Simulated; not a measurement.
Results of a calculation; reference values are marked as such.
Polarisability of the plutonium ion Pu+, [Rn] 5f6 7s1, at imaginary frequency. Level of theory: scalar-relativistic Kohn-Sham, LB94 model potential, spin-polarised, spherical densities, finite nucleus; open shells are filled with parallel spins first (spin-orbit coupling, left out, can overturn this in heavy ions); Fermi nuclear charge, rms radius 5.8948 fm (a radial shooting solver on a logarithmic mesh with Libxc functionals). Response by self-consistent Sternheimer equations with the Hartree and adiabatic LDA kernel, the relativistic mass of each level held fixed and spin-orbit coupling left out.

| w (hartree) | alpha1(iw) (bohr^3) |
|---|---|
| 0.00266 | 48.57 |
| 0.0143 | 48.32 |
| 0.0360 | 46.98 |
| 0.0697 | 43.22 |
| 0.118 | 36.30 |
| 0.186 | 27.67 |
| 0.280 | 19.90 |
| 0.413 | 14.21 |
| 0.605 | 10.22 |
| 0.892 | 7.202 |
| 1.35 | 4.734 |
| 2.12 | 2.769 |
| 3.59 | 1.368 |
| 6.94 | 0.5113 |
| 17.5 | 0.1142 |

Static values: alpha1 = 48.58 bohr^3 (7.198 angstrom^3; uncoupled 91.98).

Timing: the run behind this took 1.8 s on one thread (processor not recorded).
